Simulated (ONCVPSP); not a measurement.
Logarithmic derivatives: arsenic (As), ONCV

```json
{
  "Element": "As",
  "Generator": "ONCVPSP 4.0.1",
  "Type": "optimised norm-conserving Vanderbilt (ONCV)",
  "Functional": "PBE",
  "Relativity": "scalar-relativistic",
  "Frozen core": "[Ar]",
  "Valence charge": "15",
  "Reference configuration": "3d10 4s2 4p3",
  "Partial waves": "4s: rc 1.45 bohr, ncon 5, nbas 8, qcut 4.2 1/bohr, 3 projectors, debl 3.5 Ha; 4p: rc 1.95 bohr, ncon 3, nbas 6, qcut 3.8 1/bohr, 3 projectors, debl 0.8 Ha; 3d: rc 0.90 bohr, ncon 3, nbas 7, qcut 15.9 1/bohr, local",
  "Local potential": "the d channel",
  "Core correction": "none"
}
```

The phase is arctan(r·R′/R) of the radial function R(r), unwrapped; energies in Ha, scanned from -3 to 5 Ha. A pole is an energy at which the radial function vanishes at the test radius. The pseudo phase is shifted by a multiple of π to meet the all-electron one at the reference energy, and phase errors are pseudo minus all-electron; the curves can meet again beyond the range given. Levels narrower than the energy grid can be missing from the lists of poles. Where the grid stepped over a known ghost or core level, its pole and its step of π were put in at the level’s energy.

| channel | radius (bohr) | reference energy (Ha) | poles, all-electron | poles, pseudo | unbroken range about the reference energy with phases within 0.05 rad | phase error 1 Ha above the reference energy (rad) |
| --- | --- | --- | --- | --- | --- | --- |
| s | 1.47 | -0.53 | 3.83 | 3.83 | the whole range | +0.000 |
| p | 1.98 | -0.19 | 1.57 | -0.83, 1.57 | above -0.8 | +0.000 |
| d | 0.91 | -1.49 | 0.50 | 0.73 | -2.8 to 1.8 | +0.009 |

Note: ghosts flagged at negative energy: s at -249.3 eV, s at -175.0 eV, p at -22.6 eV; GHOST(+) flags only above 600 eV. A true bound ghost makes a file unfit for plane-wave use.

Phases in the s channel:

```json
{"E (Ha)": "-2.98", "all-electron": "1.048", "pseudo": "1.048"}
{"E (Ha)": "-2.54", "all-electron": "0.949", "pseudo": "0.949"}
{"E (Ha)": "-2.10", "all-electron": "0.799", "pseudo": "0.799"}
{"E (Ha)": "-1.66", "all-electron": "0.560", "pseudo": "0.560"}
{"E (Ha)": "-1.22", "all-electron": "0.183", "pseudo": "0.184"}
{"E (Ha)": "-0.78", "all-electron": "-0.301", "pseudo": "-0.301"}
{"E (Ha)": "-0.34", "all-electron": "-0.720", "pseudo": "-0.720"}
{"E (Ha)": "0.10", "all-electron": "-0.994", "pseudo": "-0.994"}
{"E (Ha)": "0.54", "all-electron": "-1.165", "pseudo": "-1.165"}
{"E (Ha)": "0.98", "all-electron": "-1.278", "pseudo": "-1.278"}
{"E (Ha)": "1.42", "all-electron": "-1.357", "pseudo": "-1.357"}
{"E (Ha)": "1.86", "all-electron": "-1.415", "pseudo": "-1.415"}
{"E (Ha)": "2.30", "all-electron": "-1.461", "pseudo": "-1.461"}
{"E (Ha)": "2.74", "all-electron": "-1.498", "pseudo": "-1.498"}
{"E (Ha)": "3.18", "all-electron": "-1.530", "pseudo": "-1.530"}
{"E (Ha)": "3.62", "all-electron": "-1.558", "pseudo": "-1.558"}
{"E (Ha)": "4.06", "all-electron": "-1.585", "pseudo": "-1.585"}
{"E (Ha)": "4.50", "all-electron": "-1.609", "pseudo": "-1.609"}
{"E (Ha)": "4.94", "all-electron": "-1.634", "pseudo": "-1.634"}
```

Timing: the ONCVPSP run behind this took 3.5 s of wall time on one thread (processor not recorded).
